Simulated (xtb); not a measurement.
ClO2W, doublet, geometry from GFN2-xTB (such geometries of metal compounds can be far from the true shape) (the multiplicity is a formal guess).

Here is a job for xtb.
```
$ xtb mol.xyz --gfn 2 --uhf 1 --json

# file mol.xyz
4

W      0.10569345    -0.14536463     0.11632561
O      1.67571442    -0.57054583    -0.30281806
O     -0.63881661    -0.85554319     1.44402192
Cl    -0.94802926     1.30386438    -1.04339564
```

Task: What does this run give for the total energy, partial charges in atom order, dipole moment?

Result: 
The total energy is -15.1278 Eh and the partial charges in atom order comes out as W1 0.86, O2 -0.43, O3 -0.43, Cl4 0.00. The dipole moment comes out as 5.38 D.
